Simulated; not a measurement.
The numbers below are computed, except where a source is named.
Kinetic energies: the exact non-interacting value of the Kohn-Sham orbitals and orbital-free approximations, in hartree. Species: Lr2+ [Rn] 5f14 7s1; Eu [Xe] 4f7 6s2. Level of theory: non-relativistic Kohn-Sham, exchange-only B88, spin-polarised, spherical densities, point nucleus (a radial shooting solver on a logarithmic mesh with Libxc functionals). Every spin shell is full or empty, so the densities are truly spherical. Functionals are evaluated on that one density, not self-consistently.

functional         Lr2+       Eu
exact           33557.7  10423.9
Thomas-Fermi      32134   9901.0
von Weizsacker    10907   4012.3
TF + vW/9         33346    10347
TF + vW/5         34315    10703
APBEK             33576    10427
revAPBEK          33617    10443
Perdew 92         33348    10348
Thakkar           33277    10348
LKT               38416    12245
DePristo-Kress    33492    10403
Ernzerhof         33407    10372

Time and hardware: of two timed runs behind this, the shorter took 0.38 s of wall time and the longer 0.51 s, on one thread (processor not recorded).
